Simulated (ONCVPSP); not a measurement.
# Plane-wave convergence, ONCV potential for potassium

- Element: K (Z = 19)
- Generator: ONCVPSP 4.0.1
- Type: optimised norm-conserving Vanderbilt (ONCV)
- Functional: PBE
- Relativity: scalar-relativistic
- Frozen core: [Ne] 3s2
- Valence charge: 7
- Reference configuration: 3p6 3d0.5 4s0.5
- Partial waves: 4s: rc 3.65 bohr, ncon 4, nbas 7, qcut 1.7 1/bohr, 2 projectors, debl 0.3 Ha; 3p: rc 2.05 bohr, ncon 3, nbas 6, qcut 8.3 1/bohr, 2 projectors, debl 2.6 Ha; 3d: rc 4.00 bohr, ncon 3, nbas 8, qcut 2.6 1/bohr, 2 projectors, debl 0.7 Ha; f scattering state at 0.08 Ha: rc 3.75 bohr, ncon 5, nbas 8, qcut 3.1 1/bohr, 3 projectors, debl 2 Ha
- Local potential: polynomial inside 1.85 bohr (lpopt 5, dvloc0 3 Ha)
- Core correction: polynomial model core, fcfact 0.5

Question: For each optimised wave give the share of its norm inside rc, the residual kinetic energy above qcut (Ha) and the cutoffs (Ha) for errors of 10, 1, 0.1 and 0.01 mHa per electron.

Answer:

| wave | norm inside rc | residual KE | 10 mHa | 1 mHa | 0.1 mHa | 0.01 mHa |
| --- | --- | --- | --- | --- | --- | --- |
| 4s | 0.287 | 6.8e-04 | 0.5 | 1.4 | 4.9 | 8.2 |
| s projector 2 | 0.269 | 2.1e-03 | 1.1 | 1.8 | 6.5 | 12.4 |
| 3p | 0.855 | 2.2e-09 | 8.9 | 12.3 | 15.4 | 17.9 |
| p projector 2 | 0.181 | 2.8e-10 | 9.5 | 12.8 | 15.3 | 16.9 |
| 3d | 0.130 | 1.4e-04 | 1.6 | 2.6 | 4.3 | 88.3 |
| d projector 2 | 0.413 | 4.9e-02 | 7.1 | 20.5 | 38.6 | 83.0 |
| f projector 1 | 0.005 | 4.0e-07 | 0.2 | 0.5 | 1.1 | 2.6 |
| f projector 2 | 0.279 | 3.1e-02 | 6.2 | 18.9 | 22.7 | 25.6 |
| f projector 3 | 0.207 | 9.6e-01 | 9.2 | 21.9 | 28.4 | 31.2 |

The occupied waves need 12 Ha and 15 Ha for 1 and 0.1 mHa. Rows with under 1 % of the norm inside rc give no meaningful cutoff. 1 of 4 tests not solved or not reliable.

Run time: the ONCVPSP run behind this took 8.1 s of wall time on one thread (processor not recorded).
